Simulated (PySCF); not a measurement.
Species: `C[SiH2]C1C(=O)C=CC1=O`. The columns A, B, C and D hold Mulliken, IAO, Hirshfeld and ESP-fitted charges (e) of one PBE0/pcSseg-1 density (PySCF), in a shuffled order. Coordinates in Å (GFN2-xTB); the density's dipole moment is (-0.18, -1.06, -1.19) D.

| atom | x | y | z | A | B | C | D |
| --- | --- | --- | --- | --- | --- | --- | --- |
| C1 | 2.424 | 0.250 | -0.735 | -0.717 | -0.627 | -0.701 | -0.209 |
| Si2 | 1.247 | -0.732 | 0.373 | +0.795 | +0.686 | +0.671 | +0.363 |
| C3 | -0.159 | 0.486 | 0.915 | -0.486 | -0.569 | -0.539 | -0.132 |
| C4 | -0.956 | 0.893 | -0.280 | +0.369 | +0.294 | +0.651 | +0.149 |
| O5 | -0.635 | 1.676 | -1.141 | -0.406 | -0.351 | -0.498 | -0.227 |
| C6 | -2.233 | 0.135 | -0.212 | -0.167 | -0.078 | -0.291 | -0.026 |
| C7 | -2.327 | -0.512 | 0.949 | -0.166 | -0.092 | -0.222 | -0.025 |
| C8 | -1.121 | -0.255 | 1.783 | +0.369 | +0.302 | +0.569 | +0.147 |
| O9 | -0.961 | -0.592 | 2.930 | -0.400 | -0.343 | -0.476 | -0.232 |
| H10 | 2.951 | 1.018 | -0.174 | +0.162 | +0.146 | +0.173 | +0.048 |
| H11 | 1.882 | 0.746 | -1.536 | +0.173 | +0.167 | +0.195 | +0.043 |
| H12 | 3.169 | -0.398 | -1.184 | +0.161 | +0.144 | +0.177 | +0.046 |
| H13 | 0.600 | -1.837 | -0.347 | -0.121 | -0.060 | -0.142 | -0.078 |
| H14 | 1.875 | -1.211 | 1.603 | -0.108 | -0.045 | -0.126 | -0.069 |
| H15 | 0.323 | 1.322 | 1.417 | +0.188 | +0.196 | +0.192 | +0.062 |
| H16 | -2.950 | 0.155 | -1.015 | +0.177 | +0.115 | +0.189 | +0.069 |
| H17 | -3.136 | -1.132 | 1.294 | +0.178 | +0.115 | +0.178 | +0.070 |

Problem. Which column most likely holds the ESP-fitted charges?

Solution. C. Σ q r misses the density's dipole by 0.05 D (C), 0.45 D (D), 1.29 D (A), 2.02 D (B). Charges fitted to the outside potential are the only set here that is tied to the molecule's multipoles.

Problem. And the Hirshfeld charges?

Solution. D. The mean sizes are 0.117 e (D), 0.255 e (B), 0.303 e (A), 0.352 e (C), and Hirshfeld charges are commonly the smallest of these schemes.

As computed, A = IAO, B = Mulliken, C = ESP-fitted, D = Hirshfeld. Hydrogens on carbon: IAO +0.16 to +0.19, Mulliken +0.12 to +0.20, ESP-fitted +0.17 to +0.19, Hirshfeld +0.04 to +0.07 e.

The Mulliken scheme gives each basis function's population to the atom it is centred on and halves the overlap population of two atoms between them. The ESP scheme is a least-squares fit of atom-centred charges to the potential on four shells outside the van der Waals surface, with the total charge fixed.

One conformer (not necessarily the lowest) at the GFN2-xTB geometry, without solvent, vibrations or thermal averaging.

Conformer computed: `[CH3:1][SiH2:2][CH:3]1[C:4](=[O:5])[CH:6]=[CH:7][C:8]1=[O:9]`: C1–Si2–C3–C4 65°.

Cost: the PBE0/pcSseg-1 NMR shielding run behind this (17 atoms in its input) took 45 s on one thread of AMD EPYC 7B13, with a peak memory of 0.93 GiB. The host was shared with other jobs, which can slow a run.
